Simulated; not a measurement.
Results of a calculation; reference values are marked as such.
Exchange energies: the exact (Fock) value of the Kohn-Sham orbitals and density-functional approximations, in hartree. Species: Ir4+ [Xe] 4f14 5d5; Ra+ [Rn] 7s1; S4+ [Ne] 3s2; Mc [Rn] 5f14 6d10 7s2 7p3; Sc9+ [Ne] 3s2. Code: a radial shooting solver on a logarithmic mesh with Libxc functionals. Model: non-relativistic Kohn-Sham, exchange-only PBE, spin-polarised, spherical densities, point nucleus. Every spin shell is full or empty, so the densities are truly spherical. Functionals are evaluated on that one density, not self-consistently.

| functional | Ir4+ | Ra+ | S4+ | Mc | Sc9+ |
|---|---|---|---|---|---|
| exact | -322.611 | -401.166 | -23.4903 | -620.386 | -32.8387 |
| LDA | -310.23 | -386.37 | -21.568 | -600.18 | -30.221 |
| B88 | -322.97 | -401.25 | -23.501 | -620.45 | -32.839 |
| PBE | -321.64 | -399.65 | -23.374 | -618.15 | -32.659 |
| PBEsol | -316.85 | -394.06 | -22.658 | -610.55 | -31.692 |
| revPBE | -321.93 | -399.96 | -23.479 | -618.53 | -32.799 |
| RPBE | -322.05 | -400.08 | -23.516 | -618.68 | -32.846 |
| PW86 | -321.55 | -399.32 | -23.633 | -617.06 | -32.999 |
| B86b | -322.76 | -400.97 | -23.525 | -619.97 | -32.865 |
| G96 | -324.25 | -402.88 | -23.518 | -623.14 | -32.874 |
| EV93 | -321.18 | -398.82 | -23.833 | -616.48 | -33.245 |
| TPSS | -321.41 | -399.20 | -23.553 | -617.06 | -32.897 |
| revTPSS | -319.83 | -397.41 | -23.394 | -614.79 | -32.662 |
| SCAN | -322.92 | -401.19 | -23.547 | -619.91 | -32.903 |
| r2SCAN | -322.17 | -400.22 | -23.486 | -618.59 | -32.809 |
| MVS | -322.97 | -401.27 | -23.417 | -620.33 | -32.708 |

Run times: 5 timed runs behind this took 0.11 to 0.4 s of wall time each (median 0.29 s), on one thread (processor not recorded).
